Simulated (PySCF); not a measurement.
# Mayer bond orders and bond lengths

C₄H₄ClNO₂.
Numbering: `[OH:1][CH2:2][c:3]1[cH:4][c:5]([Cl:6])[n:7][o:8]1` (hydrogens: H9 on O1; H10, H11 on C2; H12 on C4)

Structure used (GFN2-xTB), in Å, numbered top down from 1:
```xyz
12
C4H4ClNO2 angstrom
O     -2.233   -0.196    0.746
C     -1.551    0.178   -0.424
C     -0.067    0.021   -0.299
C      0.842    0.538    0.580
C      2.065   -0.040    0.152
Cl     3.594    0.204    0.829
N      1.884   -0.822   -0.881
O      0.565   -0.793   -1.161
H     -2.092   -1.135    0.915
H     -1.796    1.233   -0.579
H     -1.889   -0.400   -1.295
H      0.679    1.211    1.392
```

Bond orders from the PBE0/pcSseg-1 density (PySCF). Isolated species at its GFN2-xTB geometry (one conformer only). GFN2-xTB frequencies show an imaginary mode (30i cm⁻¹), so this geometry is no minimum at that level.

(1) Where do the orders between heavy atoms depart from those drawn in the SMILES?

(2) Give the Mayer order of every bond between heavy atoms, beside its length.

## Answers

(1) The largest departure is 0.493, at N7–O8 (drawn aromatic, 1.007), counting aromatic bonds as 1.5. The bonds drawn aromatic range from 1.01 to 1.57.

(2) 
```
  bond  drawn as  length (Å)  Mayer order
 O1–C2    single       1.405        0.984
 C2–C3    single       1.498        1.017
 C3–C4  aromatic       1.366        1.513
 C4–C5  aromatic       1.419        1.183
C5–Cl6    single       1.689        1.055
 C5–N7  aromatic       1.309        1.575
 N7–O8  aromatic       1.348        1.007
 O8–C3  aromatic       1.344        1.050
```

Bonds between the same two heavy elements. C–O: lowest O1–C2 (0.984, 1.405 Å), highest O8–C3 (1.050, 1.344 Å). C–C: lowest C2–C3 (1.017, 1.498 Å), highest C3–C4 (1.513, 1.366 Å).

Question: And the bonds to hydrogen?

Answer: H–O: 0.95 (1 bond); C–H: 0.93 to 0.99 (3 bonds).

Question: Sum the orders of all bonds at each heavy atom with more than one neighbour and set the sums beside the valence in the SMILES.

Answer: O1 1.932 (drawn 2), C2 3.867 (drawn 4), C3 3.580 (drawn 4), C4 3.688 (drawn 4), C5 3.813 (drawn 4), N7 2.582 (drawn 3), O8 2.057 (drawn 2). Orders between atoms that aren't bonded are not in these sums.

Mayer orders depend on the basis set.

Timing: the PBE0/pcSseg-1 NMR shielding run behind this (12 atoms in its input) took 48 s of wall time on one thread of Arm Neoverse N1, with a peak memory of 0.71 GiB. The host was shared with other jobs, which can slow a run.
